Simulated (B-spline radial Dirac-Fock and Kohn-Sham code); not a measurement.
# Hs⁶⁺: eigenvalues, ΔSCF and the reference

System: the Hs⁶⁺ ion, [Rn] 5f14 6d2 (predicted ground configuration).

The density-functional columns are spherical, spin-unpolarised Dirac-Kohn-Sham results without Breit or QED terms: −ε is minus the orbital energy of the initial state and ΔSCF the difference of two total energies. The reference in the last column comes from Dirac-Fock energy differences between relaxed states, corrected for Breit and QED terms. All numbers are from a radial B-spline solver, in eV; a selection of levels is shown. For the 1s level of heavy atoms much of the gap between ΔSCF and the reference is the Breit and QED part, -1318.5 eV here; for other levels the error of the functional can be larger.

```csv
level,LDA −ε,LDA ΔSCF,PBE −ε,PBE ΔSCF,Dirac-Fock
1s,173424.1,174459.1,173546.4,174586.6,173114.0
2s,34672.9,34878.9,34695.5,34901.1,34848.0
2p1/2,33734.1,34013.4,33746.8,34026.0,33790.4
2p3/2,24911.7,25099.5,24914.8,25102.3,25072.8
3s,9240.1,9302.9,9246.2,9308.8,9378.7
3p1/2,8784.5,8853.9,8787.4,8856.7,8887.3
3p3/2,6669.6,6724.3,6670.2,6724.7,6782.7
3d3/2,5950.7,6017.3,5950.4,6016.9,6036.7
3d5/2,5572.5,5634.8,5572.1,5634.4,5664.1
4s,2629.1,2656.9,2631.5,2659.3,2715.5
4p1/2,2409.0,2437.3,2410.0,2438.4,2481.0
4p3/2,1815.3,1839.6,1815.9,1840.2,1886.1
4d3/2,1469.9,1495.0,1469.9,1494.9,1524.0
4d5/2,1370.4,1394.4,1370.3,1394.3,1424.1
4f5/2,915.6,941.7,915.0,941.1,947.0
4f7/2,886.8,912.4,886.2,911.8,918.9
5s,706.3,721.5,706.0,721.1,744.8
5p1/2,610.0,625.0,609.3,624.3,641.8
5p3/2,444.5,458.0,444.7,458.3,479.6
5d3/2,303.8,316.8,303.7,316.7,328.3
5d5/2,279.9,292.6,279.9,292.6,304.5
5f5/2,117.4,128.8,117.2,128.5,126.8
5f7/2,112.8,124.0,112.6,123.8,122.4
6s,176.1,185.8,175.6,185.3,190.1
6p1/2,143.2,152.5,142.7,151.9,152.3
6p3/2,110.9,119.1,110.5,118.6,118.5
6d,70.00,76.76,69.54,76.28,75.13
```

Question: Order the estimates of the K (1s) level by their distance from the Dirac-Fock value, nearest first.
A. LDA ΔSCF
B. LDA −ε
C. PBE ΔSCF
D. PBE −ε

Answer: B (310.1 eV), D (432.4 eV), A (1345.1 eV), C (1472.5 eV).

An eigenvalue near the reference for a deep level is a cancellation of errors: it lacks relaxation, carries self-interaction and omits Breit and QED terms.

Values without a named source are computed, but for edge energies of neutral atoms, which are taken from tables.
